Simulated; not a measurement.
Results of a calculation; reference values are marked as such.
Exchange energies: the exact (Fock) value of the Kohn-Sham orbitals and density-functional approximations, in hartree. Species: Kr [Kr]; C2+ [He] 2s2; Pb3+ [Xe] 4f14 5d10 6s1; Ca8+ [Ne] 3s2; Rf2+ [Rn] 5f14 7s2. Level of theory: non-relativistic Kohn-Sham, PBE, spin-polarised, spherical densities, point nucleus (a radial shooting solver on a logarithmic mesh with Libxc functionals). Every spin shell is full or empty, so the densities are truly spherical. Functionals are evaluated on that one density, not self-consistently.

functional	Kr	C2+	Pb3+	Ca8+	Rf2+
exact	-93.7540	-4.30517	-358.432	-30.9784	-527.453
LDA	-88.584	-3.7527	-344.89	-28.498	-509.80
PBEsol	-91.400	-4.0784	-352.00	-29.893	-519.08
revPBE	-93.548	-4.3171	-357.46	-30.943	-526.21
PW91	-93.784	-4.2786	-358.53	-30.938	-527.77
OPTX	-94.585	-4.3055	-365.30	-30.998	-539.19
WC	-92.860	-4.1754	-356.16	-30.481	-524.66
AM05	-88.997	-3.8697	-345.59	-28.817	-510.61
APBE	-94.163	-4.3320	-359.23	-31.163	-528.61
SCAN	-94.004	-4.2919	-358.58	-31.041	-527.46
r2SCAN	-93.751	-4.2888	-357.75	-30.953	-526.27
MS2	-93.361	-4.3300	-356.00	-30.996	-523.98
Tao-Mo	-93.142	-4.3340	-355.40	-30.917	-523.22
MVS	-93.813	-4.2821	-358.69	-30.858	-527.65

Timing: 5 timed runs behind this took 0.07 to 0.34 s of wall time each (median 0.17 s), on one thread (processor not recorded).
